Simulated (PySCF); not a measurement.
C2H3AlClF, SMILES C=[CH][Al]([F])[Cl]. Atoms are numbered in the order given.

```xyz
8

Al     0.5167     0.1575     0.0000
F      1.9415     1.0074     0.0000
Cl    -1.2577     1.2685     0.0000
C      0.4510    -1.7615     0.0000
C     -0.7308    -2.3982     0.0000
H      1.3620    -2.3742     0.0000
H     -0.8085    -3.4927     0.0000
H     -1.6832    -1.8542     0.0000
```

The structure is a stationary point at PBE0-D3(BJ)/def2-SVP. One conformer was computed; it need not be the lowest.

Method: B3LYP/def2-TZVP in PySCF.

ESP charges are fitted to the potential on shells at 1.4 to 2.0 van der Waals radii. Atomic charges (e):

```csv
atom,Mulliken,meta-Löwdin,ESP fit,IAO,Löwdin
Al1,0.69,1.08,0.92,1.23,-0.20
F2,-0.34,-0.53,-0.42,-0.57,-0.02
Cl3,-0.25,-0.33,-0.29,-0.36,0.31
C4,-0.26,-0.41,-0.36,-0.52,-0.31
C5,-0.22,-0.18,-0.33,-0.23,-0.17
H6,0.13,0.13,0.16,0.16,0.15
H7,0.12,0.12,0.19,0.15,0.12
H8,0.13,0.12,0.14,0.15,0.13
```
